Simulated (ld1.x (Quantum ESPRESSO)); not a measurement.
## PBEsol ultrasoft dataset for Po (Z = 84), scalar-relativistic all-electron reference.

Po, ultrasoft, made with ld1.x (Quantum ESPRESSO) 7.5 (PBEsol, scalar-relativistic). Core [Xe] 4f14 5d10, reference 6s1 6p5. Waves: 6s (bound): rcut 1.10, rcutus 1.50 bohr; 6s channel at 0.05 Ry: rcut 1.10, rcutus 1.50 bohr; 6p (bound): rcut 2.45, rcutus 2.55 bohr; 6p channel at 0.05 Ry: rcut 2.45, rcutus 2.55 bohr. Local part: all-electron potential smoothed inside 2.20 bohr (lloc = -1). Core correction: a·sin(br)/r model core inside 1.40 bohr. Augmentation charge: PSQ, inside the norm-conserving radii.

All-electron outer shells of the reference configuration (PBEsol, scalar-relativistic, ld1.x):

```tsv
shell	level (eV)	outermost node (bohr)	outermost maximum (bohr)
5p	-107.84	0.47	0.83
5d	-34.78	0.50	0.99
6s	-17.95	0.96	1.77
6p	-6.29	1.10	2.27
```

Problem. Is a potential produced?

Solution. No. ld1.x (Quantum ESPRESSO) 7.5 stopped with "chargeps: negative rho": the pseudo-density turned negative during the self-consistent test, most likely because a state had been found with a wrong node count and its wave set to zero before. Before that it printed "Warning: n=1, l=0 expected 0 nodes, found 1".

Cost: the run behind this lasted 0.46 s of wall time on one thread (processor not recorded).
